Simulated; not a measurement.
Reactions of `NC([TeH])[SiH2]F`.

Calculated with an electronic-structure code (gas phase, PBE0-D4/def2-TZVP geometries, no zero-point term in ΔE). CCSD(T)/CBS is the MP2 limit (def2-TZVPP, def2-QZVPP) plus CCSD(T) − MP2 in def2-TZVPP, frozen cores. This one scheme is used for every species. Functionals use def2-TZVPP. def2 core potentials past Kr. For As, Ge, Te outer-core shells are correlated without core-valence functions, which leaves a few kJ/mol of doubt a bond. Scalar relativity is left out up to krypton. Each species was taken in one conformer, which may not be the lowest.

| reaction | MP2/CBS(def2) (eV) | PBE-D4 (eV) | CCSD(T)/CBS(def2) (eV) |
| --- | --- | --- | --- |
| `NC([TeH])[SiH2]F` + `C=O` → `O=C[TeH]` + `NC[SiH2]F` | -0.06 | -0.22 | -0.10 |
| `NC([TeH])[SiH2]F` + `O[SiH](O)O` → `O[SiH](O)O[SiH2]F` + `NC[TeH]` | -1.14 | -0.91 | -1.18 |
| `NC([TeH])[SiH2]F` + `C=C(C)F` → `C=C(C)[SiH2]F` + `NC(F)[TeH]` | 0.22 | 0.25 | 0.19 |
| `NC([TeH])[SiH2]F` + `C#CNC` → `C#CN(C)[SiH2]F` + `NC[TeH]` | -0.59 | -0.39 | -0.59 |
| `NC([TeH])[SiH2]F` + `N[AsH2]` → `N[AsH][TeH]` + `NC[SiH2]F` | -0.82 | -0.80 | -0.82 |
| `NC([TeH])[SiH2]F` + `[F][GeH2][Cl]` → `F[SiH2][GeH]([F])[Cl]` + `NC[TeH]` | 0.23 | 0.14 | 0.15 |
| `NC([TeH])[SiH2]F` + CH₃OH → `OC[TeH]` + `NC[SiH2]F` | 0.24 | 0.23 | 0.18 |
| `NC([TeH])[SiH2]F` + `FC[SiH2]F` → `F[SiH2]C[SiH2]F` + `NC(F)[TeH]` | -0.55 | -0.51 | -0.55 |
| `NC([TeH])[SiH2]F` + `BC(=C)O` → `BC(=C)O[SiH2]F` + `NC[TeH]` | -0.84 | -0.61 | -0.87 |
| `NC([TeH])[SiH2]F` + `B[SiH2]O` → `B[SiH2]O[SiH2]F` + `NC[TeH]` | -1.19 | -0.95 | -1.22 |

Largest T1 diagnostic: 0.016, for `O=C[TeH]`.

Wall-clock times of runs on species here (4 to 12 atoms): PBE-D4/def2-TZVPP single point (24 runs), 0.4 to 13 s each; PBE0-D4/def2-TZVP vibrational analysis (18 runs), 4 s to 6.5 min each. They ran on 2 to 4 threads of various AMD EPYC, Arm Neoverse and Intel Xeon processors (where recorded). Some hosts were shared, so the times are rough. The program was a development build.
